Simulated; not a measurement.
Cf, configuration [Hg] 5f10.25 6p5.75 7s2 (fractional occupations, a model configuration). Method: Dirac Kohn-Sham, PBEsol, spin-unpolarised, spherical densities, finite nucleus; open shells are shared between the two j in proportion to 2j + 1; Fermi nuclear charge, rms radius 5.84 fm (estimated from 0.836 A^(1/3) + 0.57 fm); computed with a radial shooting solver on a logarithmic mesh with Libxc functionals.

Spin-orbit splittings of the eigenvalues, e(l+1/2) - e(l-1/2), with zeta = 2 splitting/(2l+1) and mean radii in bohr:

| shell | occ. | splitting (eV) | zeta (eV) | <r> j=l-1/2 | <r> j=l+1/2 |
|---|---|---|---|---|---|
| 2p | 6 | 5263 | 3509 | 0.04101 | 0.05209 |
| 3p | 6 | 1233 | 821.7 | 0.1250 | 0.1448 |
| 3d | 10 | 240.6 | 96.23 | 0.1244 | 0.1301 |
| 4p | 6 | 331.6 | 221.1 | 0.2859 | 0.3241 |
| 4d | 10 | 59.53 | 23.81 | 0.3183 | 0.3294 |
| 4f | 14 | 16.32 | 4.662 | 0.3132 | 0.3185 |
| 5p | 6 | 84.42 | 56.28 | 0.6088 | 0.6897 |
| 5d | 10 | 12.54 | 5.014 | 0.7583 | 0.7864 |
| 5f | 10.25 | 1.600 | 0.4570 | 1.188 | 1.245 |
| 6p | 5.75 | 12.87 | 8.578 | 1.462 | 1.746 |

Timing: the run behind this took 0.19 s of wall time on one thread (processor not recorded).
